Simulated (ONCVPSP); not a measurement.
**Building the ONCV potential for No (LDA (Perdew-Wang 92), scalar-relativistic).**

* Element: No
* Generator: ONCVPSP 4.0.1
* Type: optimised norm-conserving Vanderbilt (ONCV)
* Functional: LDA (Perdew-Wang 92)
* Relativity: scalar-relativistic
* Frozen core: [Xe] 4f14 5d10 5f14
* Valence charge: 10
* Reference configuration: 6s2 6p6 (charge +2)
* Partial waves: 6s: rc 2.10 bohr, ncon 4, nbas 8, qcut 6 1/bohr, local; 6p: rc 2.40 bohr, ncon 3, nbas 6, qcut 6 1/bohr, 2 projectors, debl 0.8 Ha; d scattering state at 0.26 Ha: rc 2.40 bohr, ncon 3, nbas 6, qcut 4.6 1/bohr, 2 projectors, debl 1.6 Ha
* Local potential: the s channel
* Core correction: none

In the p channel the program set the typed energies aside and used -1.511, 0.250 Ha. In the d channel the program set the typed energies aside and used 0.050, 1.650 Ha.

Estimate the cutoffs (Ha) at which the residual kinetic energy of the hardest occupied pseudo-wave falls to 1 and 0.1 mHa per electron.

12 Ha and 15 Ha.

What does a ghost test show?

No bound ghost flagged; no localised positive-energy state flagged.

Which valence shell sets the plane-wave cutoff?

6s: 12 Ha for 1 mHa per electron, against 7 Ha for 6p.

4 of 4 tests not solved or not reliable.

Run time: the ONCVPSP run behind this needed 3.6 s of wall time on one thread (processor not recorded).
